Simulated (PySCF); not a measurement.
**Telling isomers of C5H9BO2 apart by NMR**

Computed data (PySCF 2.14.0 with density-fitted response routines): couplings computed with B3LYP/pcJ-1 (spin–dipole term left out of most H,H and C,H couplings), σ from GIAO-PBE0/pcSseg-1, geometry: PBE0-D3(BJ)/def2-SVP. No solvent model, non-relativistic Hamiltonian, a single conformation, averaged over atoms made equivalent by symmetry, fast rotation or ring inversion.

δ = σ(ref) − σ, references computed at the same level: TMS for ¹H (σ = 31.27 ppm) and ¹³C (σ = 184.41 ppm). Multiplet labels drop J under 1 Hz and among equivalent protons, and merge close values. Unscaled 3J(H,H) run several per cent high. Vicinal couplings that depend on rotamer populations or ring flexing (ring, CH–CH, X–H and H–F types) are those of the one conformer. Couplings to H on boron are left out. Carbons bonded to boron are broad in practice. Shifts are as computed. Against solution values, carbons near 30 ppm lie about +2 ppm off and those near 130 ppm about +5 ppm. Of 1313 compounds with measured shifts, 239 miss one by over three times the rms of a fit or turn the order of signals round; such compounds aren't used in these exercises. OH and NH positions are gas-phase values without hydrogen bonding to other molecules.

(1) Tabulate the signals of `B1OC[C@@H](C2CC2)O1`, `C[C@@H]1C/C1=C/B(O)O`, `C1COB(C2CC2)O1` and their relative energies.

(2) What is the quickest way to tell B1OC[C@@H](C2CC2)O1 from C[C@@H]1C/C1=C/B(O)O?

(3) What is the quickest way to tell B1OC[C@@H](C2CC2)O1 from C1COB(C2CC2)O1?

(4) What is the quickest way to tell C[C@@H]1C/C1=C/B(O)O from C1COB(C2CC2)O1?

Results:

(1) 
| SMILES | carbon types | δC | δH | E rel. (kcal/mol) |
| --- | --- | --- | --- | --- |
| B1OC[C@@H](C2CC2)O1 | 2×CH 3×CH2 | 85.1, 73.2, 18.8, 5.4, 3.4 | 4.26 (td, 1H), 4.13 (br, 1H), 3.91 (dd, 1H), 3.19 (m, 1H), 0.68 (m, 1H), 0.59 (m, 1H), 0.47 (m, 1H), 0.46 (m, 1H), 0.00 (m, 1H) | 8.7 |
| C[C@@H]1C/C1=C/B(O)O | 1×C 2×CH 1×CH2 1×CH3 | 169.7, 114.7, 18.9, 14.3, 11.7 | 5.67 (q, 1H), 3.55 (br s, 2H), 1.50 (d of quint of d, 1H), 1.26 (td, 1H), 1.23 (d, 3H), 0.64 (ddd, 1H) | 5.7 |
| C1COB(C2CC2)O1 | 1×CH 4×CH2 | 68.1, 6.3, -6.6 | 4.07 (s, 4H), 0.57 (m, 2H), 0.54 (m, 2H), -0.08 (m, 1H) | 0.0 |

Energies are electronic energies at PBE0/pcSseg-1 on these geometries, without zero-point or thermal terms, each for the one conformer computed, which needn't be the lowest.

(2) Both give the same number of carbon signals, but DEPT or the intensities differ. The first has an sp3 CH2 bonded to O at 73.2 ppm, the second a fully substituted alkene carbon (C) at 169.7 ppm. Their most deshielded carbons lie at 85.1 and 169.7 ppm. In the proton spectra the most deshielded non-exchanging signals are 4.26 (td, J = 10.6, 1.0 Hz, 1H) and 5.67 (q, J = 2.4 Hz, 1H).

(3) Count the carbon signals: 5 against 3. The first has an sp3 CH bonded to O at 85.1 ppm, the second a three-membered-ring carbon (CH) at -6.6 ppm. Their most deshielded carbons lie at 85.1 and 68.1 ppm.

(4) Count the carbon signals: 5 against 3. The first has a fully substituted alkene carbon (C) at 169.7 ppm, the second an sp3 CH2 bonded to O at 68.1 ppm. In the proton spectra the most deshielded non-exchanging signals are 5.67 (q, J = 2.4 Hz, 1H) and 4.07 (s, 4H).

Wall times with 17 atoms in the input: PBE0/pcSseg-1 NMR shielding (3 runs), 30 to 56 s each; B3LYP/pcJ-1 indirect spin-spin coupling (3 runs), 96 s to 2.6 min each. They ran on one thread of Arm Neoverse N1 or Arm Neoverse V2. Each time covers all that its run computed. The hosts were shared with other jobs.
